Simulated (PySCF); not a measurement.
Compounds:
1. 1-pentyne (SMILES C#CCCC)
2. SMILES O=C[C@@H]1C=CCC[Si@@H]1Cl, C$_{6}$H$_{9}$ClOSi
3. SMILES C=C1[SiH2][C@H]1C(N)=O, C$_{4}$H$_{7}$NOSi
4. `C(C1=C(C)CC1=O)[SiH2]Cl`, C$_{6}$H$_{9}$ClOSi
5. `[SiH3]OC1=CCC/C1=C\Cl`, C$_{6}$H$_{9}$ClOSi
6. `InChI=1S/C4H7NOSi/c1-4(6)7-3-2-5/h3,7H2,1H3`
7. SMILES F/C=C(\F)[SiH3], C$_{2}$H$_{4}$F$_{2}$Si
8. SMILES O=CC#CCN[SiH3], C$_{4}$H$_{7}$NOSi

[PySCF 2.14.0 with density-fitted response routines: GIAO PBE0/pcSseg-1 shieldings; structure optimised with GFN2-xTB; no solvent; fast rotation and ring inversion assumed for equivalent nuclei; no relativistic terms; one conformer]

Referencing at the same level of theory: $^{1}$H and $^{13}$C vs TMS. Acid and N–H amide carbonyl carbons lie up to 10 ppm further downfield in solution (hydrogen bonding). Shifts are as computed. Against solution values, carbons near 30 ppm lie about +3 ppm off and those near 130 ppm about +5 ppm; carbons on Cl a further +6 ppm. Of 1309 compounds with measured shifts, 239 miss one by over three times the rms of a fit or turn the order of signals round; such compounds aren't used in these exercises. Groups on amide-type nitrogens are kept apart (slow C–N rotation). Carbons bonded to Cl come out too deshielded. OH and NH positions are gas-phase values without hydrogen bonding to other molecules.

(1) Which show a $^{13}$C signal below 10 ppm?

(2) Which show a $^{13}$C signal above 185 ppm?

(3) Which show a $^{13}$C signal between 60 and 100 ppm?

(4) Which give exactly 2 $^{13}$C signals?

## Answers

(1) 6 (-2.4: sp3 CH2 bonded to Si, α to a nitrile).

(2) 2 (198.6: aldehyde carbonyl carbon); 4 (189.9: ketone carbonyl carbon); 6 (240.1: carbonyl carbon).

(3) 1 (89.2, 74.2: alkyne carbon, terminal alkyne carbon); 8 (89.2: alkyne carbon).

(4) 7 (δ 154.1, 152.4).

Timing: 8 timed runs behind this (PBE0/pcSseg-1 NMR shielding; inputs of 9 to 18 atoms) took 6.3 s to 1.7 min of wall time each (median 40 s), on one thread of various Arm Neoverse and Intel Xeon processors (where recorded). Some hosts were shared with other jobs.
